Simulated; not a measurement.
Program: an electronic-structure code. Geometries: PBE0-D4/def2-TZVP. ΔE: electronic, gas phase. CCSD(T)/CBS adds triple-zeta CCSD(T) − MP2 to the extrapolated MP2 energy (def2 sets, frozen cores). For Ge outer-core shells are correlated without core-valence functions, which leaves a few kJ/mol of doubt a bond. Scalar relativity is left out up to krypton. One conformer a species, not always the lowest.

Reaction (cleavage of the Si–Ge bond): `F[SiH2][GeH2][SiH3]` + `C[SiH2]N` → `C[SiH2]N[SiH2]F` + `[SiH3][GeH3]`

```csv
species,CCSD/def2-TZVPP energy (Eh)
`F[SiH2][GeH2][SiH3]`,-2757.69220
`C[SiH2]N`,-385.98253
`C[SiH2]N[SiH2]F`,-775.47017
`[SiH3][GeH3]`,-2368.23323
```

Q: Work out ΔE.

A: ΔE = (-775.47017) + (-2368.23323) − (-2757.69220) − (-385.98253) = -0.02867 Eh = -18.0 kcal/mol. CCSD(T)/CBS gives -17.1 kcal/mol.

Largest T1 diagnostic among the species: 0.012.

In def2-TZVPP, CCSD(T) changes the Hartree–Fock value by +2.5 kcal/mol (the triples alone add +0.2 kcal/mol) and MP2 changes it by +1.8 kcal/mol. From PBE to PBE0 (25 % exact exchange), in def2-TZVPP and without D4, ΔE moves by −1.4 kcal/mol.

Wall-clock times of runs on species here (8 to 13 atoms): PBE0-D4/def2-TZVPP single point (4 runs), 0.8 to 3.9 s each; CCSD(T)/def2-TZVPP single point (4 runs), 10 s to 4.8 min each. They ran on 2 to 4 threads of Arm Neoverse V1 or Intel Xeon Platinum 8559C (where recorded). Some hosts were shared, and the program was a development build.
